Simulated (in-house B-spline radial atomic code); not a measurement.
**Ionising No²⁵⁺ with different functionals**

Computed with a B-spline radial code for spherical atoms: scalar-relativistic (spin-free X2C) Hamiltonian, Fermi nucleus of rms radius 5.89892 fm, spin-polarised at highest spin, spherical fractional occupations for the functionals, the average over the highest-spin determinants for Hartree-Fock. The ionisation energy is the difference of two self-consistent energies, [Xe] 4f14 5d9 → [Xe] 4f14 5d8, without Breit or QED terms; ε is the level of the shell that loses the electron (its least bound occupied spin orbital). There is no spin-orbit coupling in this Hamiltonian.

Hybrids are left out here: with spherical fractional occupations of an open shell their exact exchange keeps a self-interaction that integer-occupation calculations don't have.

```
      method          rung  ΔSCF (eV)  -ε(5d) (eV)
Hartree-Fock  Hartree-Fock     742.74       743.78
    LDA VWN5           LDA          ?            ?
        BLYP           GGA          ?            ?
         PBE           GGA     743.46       726.56
        SCAN      meta-GGA     744.39       727.73
```

Task: What does LDA VWN5 give?

Result: ΔSCF 743.70 eV, and -ε(5d) = 726.73 eV.

Task: What does BLYP give?

Result: ΔSCF 743.01 eV, and -ε(5d) = 726.11 eV.

Task: How do they compare with the NIST value?

Result: NIST lists 734 eV ± 4 (tabulated theory, ground level to ground level). Errors run from +8.74 to +10.39 eV. The correlated functionals all miss on the same side by more than they spread, so the cause is common to them (spin-orbit coupling, Breit-QED terms, multiplet and fine-structure energies, or a listed next ion that isn't the cheapest removal here) and closeness doesn't rank the functionals. Hartree-Fock also lacks correlation.

Run times: 5 timed runs behind this took 0.27 to 0.44 s of wall time each (median 0.34 s), on one thread (processor not recorded).
